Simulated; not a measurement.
Reactions of GeH₆OSSi (`O[SiH2][GeH2][SH]`).

Isolated molecules relaxed with PBE0-D4/def2-TZVP; ΔE leaves out vibrations. CBS: MP2 limit from def2 TZ/QZ plus the TZ coupled-cluster correction, frozen cores. This one scheme is used for every species, atoms too. DFT in def2-TZVPP. Open shells (•) are unrestricted, without spin–orbit coupling. Spin–orbit coupling would lower the free atoms: a little for O, S, Si; clearly for Ge. For Ga, Ge outer-core shells are correlated without core-valence functions, so the limit isn't a true one: a few kJ/mol of doubt a bond, and 10 to 20 or more in all where bonds break to atoms. Scalar relativity is left out up to krypton. One conformer a species, not always the lowest.

```csv
reaction,CCSD(T)/CBS(def2) (kcal/mol)
`O[SiH2][GeH2][SH]` → Ge• + 6 H• + O• + S• + Si•,731.1
`O[SiH2][GeH2][SH]` + CH₄ → `C[SiH2][GeH2][SH]` + H₂O,18.9
`O[SiH2][GeH2][SH]` + `S[SiH](Cl)Cl` → `O[SiH2]S[SiH](Cl)Cl` + `[SH][GeH3]`,-17.0
`O[SiH2][GeH2][SH]` + PH₃ → `[PH2][GeH2][SH]` + `O[SiH3]`,-4.2
`O[SiH2][GeH2][SH]` + `FC([SiH3])S` → `O[SiH2][GeH3]` + `FC([SiH3])SS`,?
`O[SiH2][GeH2][SH]` + H–F → `O[SiH2][GeH2][F]` + H₂S,-0.7
`O[SiH2][GeH2][SH]` + `[NH2][GaH][OH]` → `[NH2][GaH][O][SiH2]O` + `[SH][GeH3]`,?
`O[SiH2][GeH2][SH]` + `[OH][GeH2][OH]` → `O[SiH2][O][GeH2][OH]` + `[SH][GeH3]`,-28.8
`O[SiH2][GeH2][SH]` + HCl → `[SH][GeH2][Cl]` + `O[SiH3]`,?
```

Problem. Fill in the missing values. (Estimate.)

Solution. The program gave: `O[SiH2][GeH2][SH]` + `FC([SiH3])S` → `O[SiH2][GeH3]` + `FC([SiH3])SS`: +17.4 kcal/mol; `O[SiH2][GeH2][SH]` + `[NH2][GaH][OH]` → `[NH2][GaH][O][SiH2]O` + `[SH][GeH3]`: -30.1 kcal/mol; `O[SiH2][GeH2][SH]` + HCl → `[SH][GeH2][Cl]` + `O[SiH3]`: -15.1 kcal/mol.

Largest T1 diagnostic: 0.014, for `[NH2][GaH][OH]`.

Wall times of runs on species here (2 to 12 atoms): PBE0-D4/def2-TZVPP single point (22 runs), 0.15 to 7 s each on 2 to 4 threads, plus one NVIDIA H100 GPU for one of the runs; PBE0-D4/def2-TZVP vibrational analysis (15 runs), 0.8 s to 3.3 min each on 2 threads. They ran on various AMD EPYC, Arm Neoverse and Intel Xeon processors (where recorded). Some hosts and some GPUs were shared, so the times are rough. The program was a development build.
